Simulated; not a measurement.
Results of a calculation; reference values are marked as such.
U42+, 50 electrons, occupied as [Kr] 4d10 4f4. Code: a radial shooting solver on a logarithmic mesh with Libxc functionals. Model: non-relativistic Kohn-Sham, LDA (Slater exchange, Perdew-Wang correlation), spin-unpolarised, spherical densities, point nucleus; relativity is left out, which matters for an element this heavy.

Unscreened Slater integrals over Kohn-Sham orbitals (eV). Empty in this configuration: 5s.

integral,value
"F0(4f,4f)",81.137
"F2(4f,4f)",43.510
"F4(4f,4f)",28.534
"F6(4f,4f)",20.923
"F0(4f,4d)",76.472
"F2(4f,4d)",38.042
"F4(4f,4d)",24.646
"G1(4f,4d)",38.123
"G3(4f,4d)",26.560
"G5(4f,4d)",19.593
"F0(4f,4p)",74.952
"F2(4f,4p)",37.226
"G2(4f,4p)",27.765
"G4(4f,4p)",20.740
"F0(4f,4s)",74.502
"G3(4f,4s)",23.058
"F0(4f,5s)",49.496
"G3(4f,5s)",4.3705
"F0(4d,4d)",73.824
"F2(4d,4d)",37.779
"F4(4d,4d)",25.720
"F0(4d,4p)",72.469
"F2(4d,4p)",37.193
"G1(4d,4p)",45.221
"G3(4d,4p)",29.226
"F0(4d,4s)",72.032
"G2(4d,4s)",34.450
"F0(4d,5s)",48.720
"G2(4d,5s)",4.9449
"F0(4p,4p)",71.429
"F2(4p,4p)",37.406
"F0(4p,4s)",71.025
"G1(4p,4s)",47.904
"F0(4p,5s)",48.389
"G1(4p,5s)",4.8779
"F0(4s,4s)",70.674
"F0(4s,5s)",48.267
"G0(4s,5s)",3.5837
"F0(5s,5s)",40.452

Derived for the open shells (J is the average intra-shell exchange parameter used in DFT+U). 4f: F4/F2 = 0.656, F6/F2 = 0.481, J = (286 F2 + 195 F4 + 250 F6)/6435 = 3.611 eV.

Timing: the run behind this took 0.1 s on one thread (processor not recorded).
